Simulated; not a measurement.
A set of 12 reactions (ligand exchange), with CCSD(T)/CBS values in kJ/mol:

```
                                                                 reaction      ΔE
`[SiH3]O[Si](Cl)(Cl)Cl` + `OC1=CS1` → `[SiH3]OC1=CS1` + `O[Si](Cl)(Cl)Cl`    12.9
                `NBO[SiH2]F` + `O[SiH](O)O` → `O[SiH](O)O[SiH2]F` + `NBO`   -13.8
       `[O]=[W](=[O])([Cl])[Cl]` + NH₃ → `[NH2][W](=[O])(=[O])[Cl]` + HCl    40.0
                 `[OH][Ga]([OH])[Cl]` + NH₃ → `[NH2][Ga]([OH])[OH]` + HCl    76.7
                `[OH][Al]([F])[SiH3]` + `BO` → `B[O][Al]([OH])[F]` + SiH₄  -116.8
                             `N[Si](N)(F)Cl` + NH₃ → `N[Si](N)(N)F` + HCl    46.2
                        `CSC[CH2][AlH2]` + `C=N` → `C=[N][AlH2]` + `CCSC`   -47.7
                        `NC[SiH2]S` + `[SiH3]S` → `NC[SiH2]S[SiH3]` + H₂S    -8.8
             `C[SiH2]S[SiH](C)Cl` + H₂Te → `C[SiH2][TeH]` + `C[SiH](S)Cl`     7.0
           `F/C(Cl)=C\[SiH3]` + `CO[AsH2]` → `CO[AsH][SiH3]` + `C=C(F)Cl`    -9.7
                        `C[CH](C)[Sn][F]` + CH₃OH → `C[O][Sn][F]` + `CCC`  -122.9
       `C/C=C(\F)[SiH3]` + `[AlH2][SeH]` → `[AlH2][Se][SiH3]` + `C/C=C\F`   -68.8
```

Program: an electronic-structure code. Geometries: PBE0-D4/def2-TZVP. ΔE: electronic, gas phase. CBS: MP2 limit from def2 TZ/QZ plus the TZ coupled-cluster correction, frozen cores. This one scheme is used for every species. Double bonds are as drawn, so ΔE can hold a change between cis and trans. Functionals use def2-TZVPP. B3LYP here is the variant with VWN-RPA as its local correlation; programs differ in this. Elements past krypton have def2 core potentials. For As, Ga, Se, Sn, Te, W outer-core shells are correlated without core-valence functions, which leaves a few kJ/mol of doubt a bond. Scalar relativity is left out up to krypton. One conformer a species, not always the lowest. Close contacts that the SMILES don't draw, and that count in the energies: Al···S 2.49 Å in `CSC[CH2][AlH2]`.

Q: Give the mean, mean absolute and largest difference (level minus CCSD(T)/CBS, kJ/mol) for: PBE-D4, PBE0-D4, B3LYP-D4, ωB97X-V, r2SCAN, HF/def2-TZVPP, SCS-MP2/def2-TZVPP, CCSD/def2-TZVPP, HF/def2-QZVPP, MP2/def2-QZVPP, SCS-MP2/def2-QZVPP, HF/CBS(def2), MP2/CBS(def2), CCSD/CBS(def2). (Estimate.)

A: Computed: 
```
             level  mean  mean absolute  largest
            PBE-D4   2.9            5.2     27.1
           PBE0-D4   2.7            4.0     17.7
          B3LYP-D4  -0.8            3.6    -12.3
           ωB97X-V   1.1            2.8      5.6
            r2SCAN   0.7            3.3     -9.9
     HF/def2-TZVPP  -3.2           10.2    -28.5
SCS-MP2/def2-TZVPP  -0.1            3.4    -12.8
   CCSD/def2-TZVPP  -0.1            3.1     -6.3
     HF/def2-QZVPP  -3.5           10.7    -29.6
    MP2/def2-QZVPP   0.2            3.4     14.4
SCS-MP2/def2-QZVPP  -0.6            3.7    -12.9
      HF/CBS(def2)  -3.6           10.7    -29.7
     MP2/CBS(def2)  -0.1            3.7     15.0
    CCSD/CBS(def2)  -1.0            1.8     -4.6
```

The largest T1 diagnostic in the set is 0.022, for `[O]=[W](=[O])([Cl])[Cl]` (customary mark 0.02).

CCSD(T)/CBS is a level of theory with its own doubt, and the functionals carry their triple-zeta basis error, so these figures describe this set and don't rank the functionals.

Wall times of runs on species here (2 to 15 atoms): PBE-D4/def2-TZVPP single point (44 runs), 0.2 to 5.5 s each on 2 to 4 threads, plus one NVIDIA H100 GPU for 3 of the runs; B3LYP-D4/def2-TZVPP single point (44 runs), 0.25 to 11 s each on 2 to 4 threads, plus one NVIDIA H100 GPU for 3 of the runs; wB97X-V/def2-TZVPP single point (44 runs), 0.45 to 22 s each on 2 to 4 threads, plus one NVIDIA H100 GPU for 3 of the runs; MP2/def2-QZVPP single point (34 runs), 3.2 to 58 s each on 2 to 4 threads, plus one NVIDIA H100 GPU for 4 of the runs; PBE0-D4/def2-TZVP relaxation (44 runs), 0.6 s to 2.6 min each on 2 to 4 threads, plus one NVIDIA H100 GPU for 3 of the runs; PBE0-D4/def2-TZVP vibrational analysis (35 runs), 1.5 s to 13 min each on 2 to 4 threads. They ran on various AMD EPYC, Arm Neoverse and Intel Xeon processors (where recorded). Some hosts and some GPUs were shared, and the program was a development build.
